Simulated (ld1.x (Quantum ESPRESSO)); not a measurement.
## How hard is this Cm TM semilocal potential?

```
Element                 : curium
Generator               : ld1.x (Quantum ESPRESSO) 7.5
Type                    : norm-conserving Troullier–Martins (semilocal form)
Functional              : LDA (PZ)
Relativity              : scalar-relativistic
Frozen core             : [Xe] 4f14 5d10 6s2
Valence charge          : 16
Reference configuration : 5f7 6p6 6d1 7s1.5 7p0 (charge +0.5)
Partial waves           : 7s (bound): rc 3.00 bohr; 6p (bound): rc 1.70 bohr; 6d (bound): rc 2.65 bohr; 5f (bound): rc 1.30 bohr
Local potential         : the f channel
Core correction         : none
```

The pseudo-atom Hamiltonian at the reference potential is diagonalised in spherical Bessel functions j_l(qr) that vanish at 20 bohr, with q² up to the cutoff. All-electron valence levels (Ry): 7s -0.5410, 6p -2.1466, 7p -0.2431, 6d -0.3686, 5f -0.7365.

Problem. How do the lowest levels (Ry) of each channel move with the cutoff, and are there ghosts?

Solution.

```json
{"cutoff (Ry)": "8", "s #1": "-0.5393", "p #1": "-2.0191", "p #2": "-0.2322", "p #3": "-0.0302", "d #1": "-0.3559", "f #1": "0.0192", "Σ f·Δε (mRy)": "6070.1"}
{"cutoff (Ry)": "12", "s #1": "-0.5408", "p #1": "-2.0275", "p #2": "-0.2338", "p #3": "-0.0307", "d #1": "-0.3680", "f #1": "0.0190", "Σ f·Δε (mRy)": "6003.7"}
{"cutoff (Ry)": "21", "s #1": "-0.5410", "p #1": "-2.1099", "p #2": "-0.2402", "p #3": "-0.0322", "d #1": "-0.3685", "f #1": "0.0185", "Σ f·Δε (mRy)": "5505.3"}
{"cutoff (Ry)": "30", "s #1": "-0.5410", "p #1": "-2.1413", "p #2": "-0.2436", "p #3": "-0.0331", "d #1": "-0.3686", "f #1": "0.0176", "Σ f·Δε (mRy)": "5311.3"}
{"cutoff (Ry)": "40", "s #1": "-0.5410", "p #1": "-2.1422", "p #2": "-0.2438", "p #3": "-0.0331", "d #1": "-0.3686", "f #1": "0.0134", "Σ f·Δε (mRy)": "5275.6"}
{"cutoff (Ry)": "50", "s #1": "-0.5410", "p #1": "-2.1444", "p #2": "-0.2439", "p #3": "-0.0331", "d #1": "-0.3686", "f #1": "-0.1129", "Σ f·Δε (mRy)": "4379.0"}
{"cutoff (Ry)": "70", "s #1": "-0.5410", "p #1": "-2.1464", "p #2": "-0.2441", "p #3": "-0.0332", "d #1": "-0.3686", "f #1": "-0.4658", "Σ f·Δε (mRy)": "1896.5"}
{"cutoff (Ry)": "90", "s #1": "-0.5410", "p #1": "-2.1465", "p #2": "-0.2441", "p #3": "-0.0332", "d #1": "-0.3686", "f #1": "-0.6514", "Σ f·Δε (mRy)": "596.8"}
{"cutoff (Ry)": "110", "s #1": "-0.5410", "p #1": "-2.1466", "p #2": "-0.2441", "p #3": "-0.0332", "d #1": "-0.3686", "f #1": "-0.7200", "Σ f·Δε (mRy)": "116.0"}
{"cutoff (Ry)": "160", "s #1": "-0.5410", "p #1": "-2.1466", "p #2": "-0.2441", "p #3": "-0.0332", "d #1": "-0.3686", "f #1": "-0.7365", "Σ f·Δε (mRy)": "0.7"}
{"cutoff (Ry)": "200", "s #1": "-0.5410", "p #1": "-2.1466", "p #2": "-0.2441", "p #3": "-0.0332", "d #1": "-0.3686", "f #1": "-0.7365", "Σ f·Δε (mRy)": "0.4"}
{"cutoff (Ry)": "400", "s #1": "-0.5410", "p #1": "-2.1466", "p #2": "-0.2441", "p #3": "-0.0332", "d #1": "-0.3686", "f #1": "-0.7366", "Σ f·Δε (mRy)": "0.0"}
```

Result: no extra level below or beside the all-electron valence levels (s, p, d, f tested); the semilocal form is local in each channel, so this says nothing of the separable form that plane-wave codes build from it; 10 mRy is reached at 140 Ry and 1 mRy at 160 Ry.

1 of 9 tests not solved or not reliable.

The run behind this took 4 s of wall time on one thread (processor not recorded).
